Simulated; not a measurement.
A run for the program: U-r2SCAN/cc-pVTZ on BFH4O (SMILES BF.O), a point of a bond scan (R = 3.166 Å).

Input:
```yaml
crystal:
  periodic: [false, false, false]
  atoms:
    - {symbol: B, position_ang: [-0.69712148, 0.24214872, 0.15347662]}
    - {symbol: H, position_ang: [-0.93346097, 0.39114783, 1.32104340]}
    - {symbol: H, position_ang: [-1.54976694, -0.17853158, -0.57952617]}
    - {symbol: F, position_ang: [1.26688495, 2.37245099, -1.12194013]}
    - {symbol: O, position_ang: [0.34632678, -1.19622151, 0.24625223]}
    - {symbol: H, position_ang: [1.12413546, -0.97129229, 0.77640151]}
    - {symbol: H, position_ang: [0.66293638, -1.39759941, -0.64584812]}
basis:
  gaussian:
    orbitals: cc-pVTZ
hamiltonian:
  xc: {name: r2SCAN}
magnetization: {spin_polarized: true, initial_magnetization: 0}
```

Output:

```
WARN dft: RAYON_NUM_THREADS=1 ignored (pool sized by the plan → 1); use --threads N
Functional definition: r2SCAN
integrals: 0.04 GiB planned
765 factors; their error is unknown
mean field: 0.50 GiB planned
mean field evaluation 1: about -5492.3975 eV, gradient 4.7e1 eV
mean field evaluation 2: about -5162.9205 eV, gradient 1.2e2 eV
mean field evaluation 4: about -5493.2270 eV, gradient 4.0e1 eV
mean field evaluation 8: about -5493.9072 eV, gradient 3.9e1 eV
mean field evaluation 16: about -5500.3421 eV, gradient 1.7e-4 eV
mean field evaluation 32: about -5500.5745 eV, gradient 2.5e-5 eV
mean field evaluation 64: about -5497.7860 eV, gradient 1.9e1 eV
mean field -5500.57447491 eV, -202.1423835297 hartree, gradient 2.5e-5 eV, S^2 0.421290; 8 other end points of the search recorded, 0 dependent functions left out
reference -5500.57448645 eV, -202.1423839537 hartree; 13, 13 occupied and 133, 133 virtual orbitals, 765 factors
Total energy: -5500.57448645 eV, -202.1423839537 hartree
```

The calculation finished and met its thresholds. Its determinant has ⟨S²⟩ = 0.42, a mixture of spin states.

Cost: about 18 core-seconds (a rough figure).
